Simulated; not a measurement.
Geometry optimisation, UKS CAM-B3LYP-D4/STO-3G.

The input (input.yaml):

```yaml
crystal:
  periodic: [false, false, false]
  atoms:
    - { symbol: B, position_ang: [-1.9889, -0.3314, 0.5985] }
    - { symbol: O, position_ang: [-1.0241, -0.7399, -0.3828] }
    - { symbol: C, position_ang: [-0.12, 0.2965, -0.6617] }
    - { symbol: S, position_ang: [0.4286, 0.2271, -2.4175] }
    - { symbol: C, position_ang: [1.1806, 0.0945, 0.1775] }
    - { symbol: O, position_ang: [0.8909, 0.3305, 1.5478] }
    - { symbol: H, position_ang: [-3.0076, 0.2208, 0.2083] }
    - { symbol: H, position_ang: [-1.8332, -0.4426, 1.7368] }
    - { symbol: H, position_ang: [-0.4788, 1.3459, -0.4418] }
    - { symbol: H, position_ang: [0.7459, -1.1346, -2.3293] }
    - { symbol: H, position_ang: [1.9447, 0.8294, -0.112] }
    - { symbol: H, position_ang: [1.5897, -0.9224, 0.0684] }
    - { symbol: H, position_ang: [1.6925, 0.1915, 2.0225] }
magnetization:
  spin_polarized: true
basis:
  gaussian: { orbitals: STO-3G }
hamiltonian:
  xc: cam_b3lyp
  dispersion: d4
relax:
  f_tol: 0.02
  max_steps: 50
```

Run as:

```bash
$ dft run input.yaml --threads 1 --pin off --max-ram 2048MiB --backend cpu --events-out ev --progress --plain --runs-dir out
```

Task: Where does it end, and by what steps?

Result: The run converged. Limits of this set-up: minimal basis. After 30 steps the energy has fallen by 2.723 eV; H7 moved furthest, 1.86 Å. Joined: B1–O6.

```csv
step,energy less start (eV),largest force component (eV/Å),accepted
0,0.0000,5.520,yes
2,-0.7474,1.287,yes
4,-1.3601,1.007,yes
6,-1.7418,0.387,yes
8,-1.8303,0.809,yes
10,-1.8531,0.089,yes
12,-1.8560,0.039,yes
14,-1.8601,0.329,yes
16,-1.8957,0.410,yes
18,-2.0952,0.685,yes
20,-2.4840,0.984,yes
22,-2.6763,0.303,yes
24,-2.6971,0.309,yes
26,-2.7174,0.128,yes
28,-2.7229,0.077,yes
30,-2.7234,0.020,yes
```

```xyz
13
Properties=species:S:1:pos:R:3
B -1.278 -0.079 0.963
O -1.101 -0.570 -0.386
C -0.104 0.291 -0.980
S 0.535 -0.407 -2.537
C 1.007 0.467 0.160
O 0.332 -0.001 1.409
H -1.594 1.049 1.099
H -1.776 -0.864 1.679
H -0.492 1.306 -1.211
H 0.665 -1.652 -2.021
H 1.276 1.525 0.329
H 1.918 -0.134 -0.007
H 0.632 -0.965 1.521
```

Run time: 2.7 min on 1 thread of Arm Neoverse V2, with other jobs on the host, peak memory 0.17 GiB.
